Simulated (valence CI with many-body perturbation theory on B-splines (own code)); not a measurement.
# E1 transitions of Cn96+

Method: relativistic CI+MBPT: six valence electrons over a frozen Dirac-Fock core [Ne], radial functions for each j: 9 s, 9 p, 8 d, 6 f, 3 g, 1 h, with the one-electron correlation potential Σ1 (screened to all orders), the two-electron term Σ2, the three-electron term Σ3, Breit, model QED; selected single and double excitations, second order for the rest, scaled by the run's own slope (own B-spline code, finite nucleus).

The last digits are not significant, and no measured levels were compared; by estimate large intervals hold to a few tenths of a per cent, small ones and those within an open d or f shell to about a per cent. Among the levels kept, up to 1700 cm⁻¹ of a level comes from second order outside the variational space, and about a tenth of that is noise between levels of different J, which matters for small intervals. The start configuration was taken from a lighter ion of the sequence.

Lines 151 to 181 of 181 in falling wavelength, among levels below 3856.4 eV, chosen from the strongest by gf and those to the six lowest levels. Wavelengths and rates use the calculated energies. Electric multipoles are in the length gauge with retardation, E1 and E2 with the static RPA response of the core. Weak lines are less certain than strong ones. Lines between different terms over intervals too small for the method are left out, as are lines whose strength nearly cancels. The highest levels of a list are the least certain.

Levels are named by their leading jj configuration (3d3/2^4 stands for four electrons in 3d with j = 3/2), which in mixed levels can hold well under half, so a name can repeat and another be missing. Letters in brackets count levels of one name in rising energy.

```csv
λ vac (nm),Upper,Lower,A (s⁻¹),S (a.u.)
0.3721,(3s^2 3p1/2 3p3/2 3d3/2^2) J=1 [a],(3s^2 3p1/2^2 3p3/2 3d3/2) J=1,1.63e+12,1.24e-04
0.3719,(3s 3p1/2^2 3p3/2^2 3d3/2) J=0,(3s^2 3p1/2^2 3p3/2 3d3/2) J=1,4.21e+13,1.07e-03
0.3719,(3s^2 3p1/2 3p3/2 3d3/2^2) J=3 [a],(3s^2 3p1/2^2 3p3/2 3d3/2) J=3,2.82e+13,5.01e-03
0.3719,(3s^2 3p1/2 3p3/2 3d3/2^2) J=2,(3s^2 3p1/2^2 3p3/2 3d3/2) J=2,8.53e+12,1.08e-03
0.3709,(3s^2 3p1/2 3p3/2^2 3d3/2) J=2 [a],(3s^2 3p1/2^2 3p3/2^2) J=2,4.99e+11,6.28e-05
0.3704,(3s 3p1/2^2 3p3/2^2 3d3/2) J=2 [b],(3s^2 3p1/2^2 3p3/2 3d3/2) J=1,1.67e+12,2.10e-04
0.3703,(3s^2 3p1/2 3p3/2 3d3/2^2) J=1 [a],(3s^2 3p1/2^2 3p3/2 3d3/2) J=2,1.07e+13,8.04e-04
0.3703,(3s 3p1/2^2 3p3/2^2 3d3/2) J=2 [b],(3s^2 3p1/2^2 3p3/2 3d3/2) J=3,4.28e+13,5.36e-03
0.3703,(3s^2 3p1/2 3p3/2 3d3/2^2) J=3 [a],(3s^2 3p1/2^2 3p3/2 3d3/2) J=2,1.26e+13,2.22e-03
0.3697,(3s^2 3p1/2 3p3/2^2 3d3/2) J=3 [a],(3s^2 3p1/2^2 3p3/2^2) J=2,2.04e+12,3.56e-04
0.3694,(3s^2 3p1/2 3p3/2^2 3d3/2) J=1 [b],(3s^2 3p1/2^2 3p3/2^2) J=2,1.76e+13,1.31e-03
0.3689,(3s^2 3p1/2 3p3/2 3d3/2^2) J=4,(3s^2 3p1/2^2 3p3/2 3d3/2) J=3,5.80e+13,1.29e-02
0.3687,(3s^2 3p1/2 3p3/2 3d3/2^2) J=3 [b],(3s^2 3p1/2^2 3p3/2 3d3/2) J=3,2.35e+13,4.07e-03
0.3687,(3s 3p1/2^2 3p3/2^2 3d3/2) J=2 [b],(3s^2 3p1/2^2 3p3/2 3d3/2) J=2,7.82e+11,9.67e-05
0.3673,(3s 3p1/2^2 3p3/2^2 3d3/2) J=1 [c],(3s^2 3p1/2^2 3p3/2 3d3/2) J=0,9.83e+13,7.21e-03
0.3672,(3s 3p1/2^2 3p3/2^2 3d3/2) J=1 [c],(3s^2 3p1/2^2 3p3/2 3d3/2) J=1,8.18e+13,6.00e-03
0.3672,(3s^2 3p1/2 3p3/2 3d3/2^2) J=3 [b],(3s^2 3p1/2^2 3p3/2 3d3/2) J=2,1.24e+14,2.11e-02
0.3665,(3s 3p1/2^2 3p3/2^2 3d3/2) J=2 [c],(3s^2 3p1/2^2 3p3/2 3d3/2) J=1,1.26e+14,1.53e-02
0.3663,(3s 3p1/2^2 3p3/2^2 3d3/2) J=2 [c],(3s^2 3p1/2^2 3p3/2 3d3/2) J=3,1.54e+12,1.87e-04
0.3657,(3s^2 3p1/2 3p3/2^2 3d3/2) J=2 [b],(3s^2 3p1/2^2 3p3/2^2) J=2,7.82e+12,9.44e-04
0.3655,(3s 3p1/2^2 3p3/2^2 3d3/2) J=1 [c],(3s^2 3p1/2^2 3p3/2 3d3/2) J=2,4.93e+12,3.56e-04
0.3648,(3s 3p1/2^2 3p3/2^2 3d3/2) J=2 [c],(3s^2 3p1/2^2 3p3/2 3d3/2) J=2,1.20e+14,1.43e-02
0.3630,(3s^2 3p1/2 3p3/2^2 3d3/2) J=1 [c],(3s^2 3p1/2^2 3p3/2^2) J=0,2.87e+13,2.04e-03
0.3627,(3s^2 3p1/2 3p3/2^2 3d3/2) J=3 [b],(3s^2 3p1/2^2 3p3/2^2) J=2,1.55e+14,2.56e-02
0.3614,(3s^2 3p1/2 3p3/2 3d3/2^2) J=1 [b],(3s^2 3p1/2^2 3p3/2 3d3/2) J=0,7.91e+12,5.53e-04
0.3613,(3s^2 3p1/2 3p3/2 3d3/2^2) J=1 [b],(3s^2 3p1/2^2 3p3/2 3d3/2) J=1,1.12e+14,7.84e-03
0.3607,(3s^2 3p1/2 3p3/2^2 3d3/2) J=2 [c],(3s^2 3p1/2^2 3p3/2^2) J=2,2.56e+14,2.97e-02
0.3604,(3s^2 3p1/2 3p3/2^2 3d3/2) J=1 [d],(3s^2 3p1/2^2 3p3/2^2) J=0,2.11e+14,1.46e-02
0.3596,(3s^2 3p1/2 3p3/2 3d3/2^2) J=1 [b],(3s^2 3p1/2^2 3p3/2 3d3/2) J=2,6.79e+13,4.68e-03
0.3594,(3s^2 3p1/2 3p3/2^2 3d3/2) J=1 [c],(3s^2 3p1/2^2 3p3/2^2) J=2,1.76e+14,1.21e-02
0.3568,(3s^2 3p1/2 3p3/2^2 3d3/2) J=1 [d],(3s^2 3p1/2^2 3p3/2^2) J=2,2.04e+14,1.37e-02
```

Run time: the calculation behind this took 5.1 min (wall time) on one thread of Intel Xeon at 2.3 GHz. The host was shared with other jobs.
